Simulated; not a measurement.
Several starts with the same atoms were relaxed. C3H11Si2. Multiplicity 2 throughout.

Calculation: PBE-D3(BJ)/def2-TZVP, unrestricted.

```json
[
 {"": "A", "start": "C[SiH2][CH]C[SiH3]", "first stationary point": "very flat minimum", "final structure": "same bonds", "point group": "C1", "ΔE (kcal/mol)": "20.1"},
 {"": "B", "start": "CCC[SiH][SiH3]", "first stationary point": "minimum", "final structure": "same bonds", "point group": "C1", "ΔE (kcal/mol)": "16.0"},
 {"": "C", "start": "C[CH][SiH2]C[SiH3]", "first stationary point": "very flat minimum", "final structure": "same bonds", "point group": "C1", "ΔE (kcal/mol)": "20.5"},
 {"": "D", "start": "CC[SiH2][SiH]C", "first stationary point": "minimum", "final structure": "same bonds", "point group": "C1", "ΔE (kcal/mol)": "7.2"},
 {"": "E", "start": "CC[SiH][SiH2]C", "first stationary point": "minimum", "final structure": "same bonds", "point group": "C1", "ΔE (kcal/mol)": "7.3"},
 {"": "F", "start": "C[SiH2][C](C)[SiH3]", "first stationary point": "minimum", "final structure": "same bonds", "point group": "C1", "ΔE (kcal/mol)": "17.6"},
 {"": "G", "start": "C[SiH2]C[CH][SiH3]", "first stationary point": "minimum", "final structure": "same bonds", "point group": "C1", "ΔE (kcal/mol)": "19.4"},
 {"": "H", "start": "C[SiH]C[SiH2]C", "first stationary point": "minimum", "final structure": "same bonds", "point group": "C1", "ΔE (kcal/mol)": "0.0"}
]
```

ΔE is the electronic energy of the final structure above the lowest one found. Bonds are judged by distance (1.2 times the sum of covalent radii, 1.32 for bridging hydrogen, 1.5 where pieces are held stiffly; atoms across a flat four-ring of two O, N, S or halogen bridges, and doubly bridged s-block atoms, are not joined). A few starts can't show that the lowest structure is among them. Each isomer stands in the conformation that its start led to.
